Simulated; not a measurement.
Values are calculated unless marked as measured or tabulated.
Q: Isoelectronic series with 10 electrons, all held in the configuration [Ne], which need not be the ground one along the series. Code: a radial shooting solver on a logarithmic mesh with Libxc functionals. Model: Dirac Kohn-Sham, PBE, spin-unpolarised, spherical densities, finite nucleus; Fermi nuclear charge, rms radius of each element as measured or else 0.836 A^(1/3) + 0.57 fm. Total energies (hartree) and orbital eigenvalues (eV) (* marks an orbital that is empty in some or all of the ions):

| ion | E (hartree) | 3s1/2* | 2p3/2 | 2p1/2 | 2s1/2 | 1s1/2 |
|---|---|---|---|---|---|---|
| Ge22+ | -1804.09591 | -901.3447 | -2118.502 | -2151.713 | -2292.534 | -11933.80 |
| Zr30+ | -2918.79204 | -1610.878 | -3707.382 | -3797.095 | -3984.579 | -19433.55 |
| Cd38+ | -4319.41778 | -2535.457 | -5739.312 | -5940.376 | -6177.672 | -28904.28 |
| Ba46+ | -6021.7778 | -3687.350 | -8218.971 | -8617.442 | -8908.684 | -40468.11 |
| Gd54+ | -8046.7957 | -5082.972 | -11152.25 | -11876.80 | -12227.21 | -54286.93 |
| Hf62+ | -10422.2686 | -6744.188 | -14546.27 | -15783.90 | -16199.99 | -70576.32 |
| Hg70+ | -13185.3701 | -8700.243 | -18409.39 | -20428.01 | -20917.50 | -89624.39 |
| Ra78+ | -16386.2080 | -10990.56 | -22751.31 | -25933.50 | -26503.57 | -111816.7 |
| Cm86+ | -20095.7429 | -13670.30 | -27582.97 | -32479.60 | -33135.02 | -137699.3 |
| Rf94+ | -24414.5322 | -16817.02 | -32916.66 | -40336.27 | -41065.82 | -168030.4 |

Estimate the row of Cn102+.

A: E (hartree) -29494.0461; 3s1/2* -20544.64; 2p3/2 -38765.86; 2p1/2 -49936.20; 2s1/2 -50678.99; 1s1/2 -203929.6.

Run times: 11 timed runs behind this took 0.05 s of wall time each, on one thread (processor not recorded).
